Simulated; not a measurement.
`[NH2][W](=[O])([F])=[S]` + CH₃OH → `C[O][W](=[O])([F])=[S]` + NH₃  (ligand exchange at a W–N bond)

Gas-phase electronic energies from the program, PBE0-D4/def2-TZVP geometries. CBS: MP2 limit from def2 TZ/QZ plus the TZ coupled-cluster correction, frozen cores. This one scheme is used for every species. Functionals use def2-TZVPP. B3LYP here is the variant with VWN-RPA as its local correlation; programs differ in this. HSE06 is defined as in plane-wave codes. def2 core potentials past Kr. For W outer-core shells are correlated without core-valence functions, which leaves a few kJ/mol of doubt a bond. One conformer a species, not always the lowest.

```
             level  ΔE (kcal/mol)  difference from CCSD(T)/CBS
       LDA (SPW92)           -7.8                          0.1
            PBE-D4           -8.4                         -0.5
         revPBE-D4           -8.3                         -0.4
           BLYP-D4           -9.6                         -1.7
         r2SCAN-D4           -9.1                         -1.2
            B97M-V          -10.0                         -2.1
          B3LYP-D4           -9.0                         -1.1
        r2SCAN0-D4           -8.2                         -0.3
          HSE06-D4           -7.7                          0.2
           ωB97X-V           -8.5                         -0.6
           ωB97M-V           -8.0                         -0.1
            B2PLYP           -9.0                         -1.1
          PBE-QIDH           -8.0                         -0.1
               PBE           -8.0                         -0.1
            revPBE           -7.9                          0.0
              BLYP           -9.0                         -1.1
            r2SCAN           -9.0                         -1.1
              PBE0           -7.3                          0.6
             B3LYP           -8.4                         -0.5
           r2SCANh           -8.6                         -0.7
           r2SCAN0           -8.0                         -0.1
             HSE06           -7.3                          0.6
             BHLYP           -8.1                         -0.2
         CAM-B3LYP           -8.5                         -0.6
           LC-ωPBE           -7.8                          0.1
RPA@PBE/def2-TZVPP           -8.3                         -0.4
       HF/def2-SVP           -7.9                          0.0
      MP2/def2-SVP           -9.6                         -1.7
     CCSD/def2-SVP           -8.4                         -0.5
  CCSD(T)/def2-SVP           -9.0                         -1.1
     HF/def2-TZVPP           -8.1                         -0.2
    MP2/def2-TZVPP           -9.0                         -1.1
SCS-MP2/def2-TZVPP           -8.8                         -0.9
   CCSD/def2-TZVPP           -7.8                          0.1
CCSD(T)/def2-TZVPP           -8.4                         -0.5
     HF/def2-QZVPP           -8.2                         -0.3
    MP2/def2-QZVPP           -8.7                         -0.8
SCS-MP2/def2-QZVPP           -8.6                         -0.7
      HF/CBS(def2)           -8.3                         -0.4
    CCSD/CBS(def2)           -7.4                          0.5
       CCSD(T)/CBS           -7.9                            0
```

Largest T1 diagnostic among the species: 0.022, so the coupled-cluster value is less sure than usual.

At CCSD(T), def2-SVP lies −1.1 kcal/mol from the extrapolated value and def2-TZVPP −0.5 kcal/mol. Leaving LDA and LC-ωPBE aside and taking each functional with its dispersion term where it has one, the values spread over 2.3 kcal/mol, from B97M-V to HSE06-D4.

CCSD(T)/CBS has its own doubt, a few kJ/mol and more with outer-core shells, so smaller differences from it don't rank the levels.

Wall times of runs on species here (4 to 9 atoms): revPBE-D4/def2-TZVPP single point (4 runs), 0.56 to 3.4 s each on 2 to 4 threads; PBE-D4/def2-TZVPP single point (4 runs), 1.1 to 4 s each on 2 to 4 threads; r2SCAN0-D4/def2-TZVPP single point (4 runs), 0.86 to 9.5 s each on 2 to 4 threads; CCSD(T)/def2-SVP single point (4 runs), 0.51 to 26 s each on 2 to 4 threads; CCSD(T)/def2-QZVPP single point (3 runs), 10 to 87 s each on 2 threads, plus one NVIDIA H100 GPU for one of the runs; PBE0-D4/def2-TZVP vibrational analysis (4 runs), 7.5 s to 3.5 min each on 2 to 4 threads. They ran on AMD EPYC 7R13 or Arm Neoverse V1 (where recorded). Some hosts and some GPUs were shared with other jobs. The program was a development build.
